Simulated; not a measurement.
Results of a calculation; reference values are marked as such.
Kinetic energies: the exact non-interacting value of the Kohn-Sham orbitals and orbital-free approximations, in hartree. Species: B4+ 1s1; Cu [Ar] 3d10 4s1; B+ [He] 2s2; Se+ [Ar] 3d10 4s2 4p3. Level of theory: non-relativistic Kohn-Sham, exchange-only LDA, spin-polarised, spherical densities, point nucleus (a radial shooting solver on a logarithmic mesh with Libxc functionals). Every spin shell is full or empty, so the densities are truly spherical. Functionals are evaluated on that one density, not self-consistently.

functional	B4+	Cu	B+	Se+
exact	12.2792	1635.24	23.7860	2394.77
Thomas-Fermi	11.251	1529.5	21.318	2250.6
von Weizsacker	12.279	815.57	21.827	1131.2
TF + vW/9	12.616	1620.1	23.743	2376.2
TF + vW/5	13.707	1692.6	25.683	2476.8
revAPBEK	12.644	1638.1	23.939	2401.7
Pearson	11.992	1613.0	22.742	2367.5
PG1	19.064	1940.5	34.585	2815.6
DePristo-Kress	12.637	1631.3	23.402	2391.9
Ernzerhof	13.097	1626.5	24.223	2384.7

Run times: 4 timed runs behind this took 0.08 to 0.27 s of wall time each, on one thread (processor not recorded).
